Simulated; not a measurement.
A set of 12 reactions (ligand exchange), with CCSD(T)/CBS values in kJ/mol:

```json
{"reaction": "`O[SiH2][AlH][F]` + `O[Si](F)(Cl)Cl` → `O[SiH2]O[Si](F)(Cl)Cl` + `[F][AlH2]`", "ΔE": "-142.9"}
{"reaction": "`B[SiH2]C` + `O[SiH2]F` → `B[SiH2]O[SiH2]F` + CH₄", "ΔE": "-111.3"}
{"reaction": "`CO[SiH3]` + `CB1CN1` → `CB1CN1[SiH3]` + CH₃OH", "ΔE": "13.2"}
{"reaction": "`CO[SiH2][S][GeH3]` + `C[NH][InH2]` → `C[N]([GeH3])[InH2]` + `CO[SiH2]S`", "ΔE": "40.5"}
{"reaction": "`O[SiH](S)[GeH3]` + `[CH3][Al]([OH])[F]` → `[CH3][Al]([F])[O][GeH3]` + `O[SiH2]S`", "ΔE": "-26.6"}
{"reaction": "`N=C[SiH3]` + `OB1N[SiH2]1` → `[SiH3]OB1N[SiH2]1` + `C=N`", "ΔE": "-111.7"}
{"reaction": "`CB(F)C(N)F` + HI → `CB(F)I` + `NCF`", "ΔE": "-83.9"}
{"reaction": "`C=NC[SiH3]` + `C[O][In]([OH])[OH]` → `C[O][In]([OH])[O][SiH3]` + `C=NC`", "ΔE": "-112.1"}
{"reaction": "`B[CH2][SnH2][F]` + `[OH][AlH][OH]` → `B[O][AlH][OH]` + `[CH3][SnH2][F]`", "ΔE": "-111.1"}
{"reaction": "`B[SiH2]C=N` + `CCNC` → `BN(C)CC` + `N=C[SiH3]`", "ΔE": "-177.3"}
{"reaction": "`[SiH3]C[AsH][SiH3]` + `O[Si]O[SiH3]` → `[SiH3]O[Si]O[SiH3]` + `C[AsH][SiH3]`", "ΔE": "-93.5"}
{"reaction": "`BN([SiH3])[SiH2]C` + `CC(N)F` → `BNC(C)F` + `C[SiH2]N[SiH3]`", "ΔE": "-10.4"}
```

Program: an electronic-structure code. Geometries: PBE0-D4/def2-TZVP. ΔE: electronic, gas phase. CBS: MP2 limit from def2 TZ/QZ plus the TZ coupled-cluster correction, frozen cores. This one scheme is used for every species. Functionals use def2-TZVPP. def2 core potentials past Kr. For As, Ge, I, In, Sn outer-core shells are correlated without core-valence functions, which leaves a few kJ/mol of doubt a bond. Scalar relativity is left out up to krypton. Each species was taken in one conformer, which may not be the lowest.

Question: Give the mean, mean absolute and largest difference (level minus CCSD(T)/CBS, kJ/mol) for: PBE-D4, r2SCAN-D4, PBE0-D4, ωB97X-V, ωB97M-V, B2PLYP, MP2/def2-TZVPP, SCS-MP2/def2-TZVPP, CCSD(T)/def2-TZVPP, HF/def2-QZVPP, MP2/def2-QZVPP, SCS-MP2/def2-QZVPP, HF/CBS(def2), CCSD/CBS(def2). (An estimate is asked.)

Answer: The calculation gave: 
```json
{"level": "PBE-D4", "mean": "11.1", "mean absolute": "11.3", "largest": "29.6"}
{"level": "r2SCAN-D4", "mean": "2.7", "mean absolute": "3.4", "largest": "9.3"}
{"level": "PBE0-D4", "mean": "7.2", "mean absolute": "7.6", "largest": "18.9"}
{"level": "ωB97X-V", "mean": "1.5", "mean absolute": "3.7", "largest": "7.7"}
{"level": "ωB97M-V", "mean": "1.3", "mean absolute": "3.4", "largest": "7.9"}
{"level": "B2PLYP", "mean": "-2.3", "mean absolute": "3.5", "largest": "-9.5"}
{"level": "MP2/def2-TZVPP", "mean": "-3.4", "mean absolute": "3.6", "largest": "-9.3"}
{"level": "SCS-MP2/def2-TZVPP", "mean": "-5.6", "mean absolute": "5.7", "largest": "-17.5"}
{"level": "CCSD(T)/def2-TZVPP", "mean": "-0.9", "mean absolute": "1.7", "largest": "-6.9"}
{"level": "HF/def2-QZVPP", "mean": "-13.5", "mean absolute": "17.7", "largest": "-36.3"}
{"level": "MP2/def2-QZVPP", "mean": "-3.3", "mean absolute": "3.7", "largest": "-10.0"}
{"level": "SCS-MP2/def2-QZVPP", "mean": "-5.5", "mean absolute": "5.6", "largest": "-14.7"}
{"level": "HF/CBS(def2)", "mean": "-13.6", "mean absolute": "17.8", "largest": "-36.6"}
{"level": "CCSD/CBS(def2)", "mean": "-1.2", "mean absolute": "2.3", "largest": "-3.7"}
```

The largest T1 diagnostic in the set is 0.017, for `C[O][In]([OH])[OH]` (customary mark 0.02).

CCSD(T)/CBS is a level of theory with its own doubt, and the functionals carry their triple-zeta basis error, so these figures describe this set and don't rank the functionals.

Wall times of runs on species here (2 to 15 atoms): PBE-D4/def2-TZVPP single point (47 runs), 0.3 to 12 s each on 2 to 4 threads, plus one NVIDIA H100 GPU for 4 of the runs; r2SCAN-D4/def2-TZVPP single point (47 runs), 0.6 to 15 s each on 2 to 4 threads, plus one NVIDIA H100 GPU for 4 of the runs; B97M-V/def2-TZVPP single point (36 runs), 0.9 to 25 s each on 2 to 4 threads, plus one NVIDIA H100 GPU for 2 of the runs; CCSD(T)/def2-QZVPP single point (10 runs), 2.6 to 87 s each on 2 to 4 threads, plus one NVIDIA H100 GPU for 4 of the runs; PBE0-D4/def2-TZVP relaxation (47 runs), 0.85 s to 2.4 min each on 2 to 4 threads, plus one NVIDIA H100 GPU for 7 of the runs; PBE0-D4/def2-TZVP vibrational analysis (35 runs), 1.7 s to 17 min each on 2 to 4 threads, plus one NVIDIA H100 GPU for 3 of the runs. They ran on various AMD EPYC, Arm Neoverse and Intel Xeon processors (where recorded). Some hosts and some GPUs were shared with other jobs. The program was a development build.
